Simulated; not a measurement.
Species: Th58+. Configuration: [Ar] 3d10 4s2 4p2. All-electron calculation, Dirac Kohn-Sham, relativistic LDA (MacDonald-Vosko exchange, VWN5 correlation), spin-unpolarised, spherical densities, finite nucleus; open shells fill j = l - 1/2 first; Fermi nuclear charge, rms radius 5.7848 fm. Program: a radial shooting solver on a logarithmic mesh with Libxc functionals.

Radial electron density D(r) = 4 pi r^2 rho(r):

| r (bohr) | D(r) (e/bohr) |
|---|---|
| 0.000891 | 17.23 |
| 0.001005 | 20.26 |
| 0.001133 | 23.77 |
| 0.001277 | 27.79 |
| 0.00144 | 32.38 |
| 0.001624 | 37.58 |
| 0.001831 | 43.42 |
| 0.002048 | 49.48 |
| 0.002309 | 56.61 |
| 0.002603 | 64.37 |
| 0.002935 | 72.71 |
| 0.003309 | 81.51 |
| 0.003731 | 90.61 |
| 0.004207 | 99.77 |
| 0.004705 | 108.1 |
| 0.005305 | 116.5 |
| 0.005981 | 124.0 |
| 0.006744 | 130.1 |
| 0.007604 | 134.6 |
| 0.008573 | 136.9 |
| 0.009666 | 137.2 |
| 0.01081 | 135.5 |
| 0.01219 | 132.1 |
| 0.01374 | 127.7 |
| 0.0155 | 123.3 |
| 0.01747 | 120.3 |
| 0.0197 | 119.8 |
| 0.02221 | 122.7 |
| 0.02484 | 128.9 |
| 0.02801 | 138.7 |
| 0.03158 | 150.0 |
| 0.03561 | 160.5 |
| 0.04015 | 167.2 |
| 0.04527 | 167.9 |
| 0.05104 | 161.9 |
| 0.05709 | 151.6 |
| 0.06437 | 139.2 |
| 0.07258 | 129.8 |
| 0.08183 | 127.5 |
| 0.09226 | 132.7 |
| 0.104 | 142.0 |
| 0.1173 | 148.7 |
| 0.1312 | 146.5 |
| 0.1479 | 132.4 |
| 0.1668 | 108.4 |
| 0.188 | 81.21 |
| 0.212 | 57.88 |
| 0.239 | 41.85 |
| 0.2695 | 31.93 |
| 0.3015 | 25.11 |
| 0.3399 | 18.07 |
| 0.3832 | 11.20 |
| 0.4321 | 5.685 |
| 0.4872 | 2.285 |
| 0.5493 | 0.7065 |
| 0.6193 | 0.1634 |
| 0.6927 | 0.03119 |
| 0.781 | 0.003748 |
| 0.8806 | 0.0003032 |

D(r) has 3 maxima, at r = 0.00921, 0.0431, 0.121 bohr, and minima at 0.0189, 0.0799 bohr, inside which lie 2.08, 10.98 electrons.

Cost: the run behind this needed 0.09 s of wall time on one thread (processor not recorded).
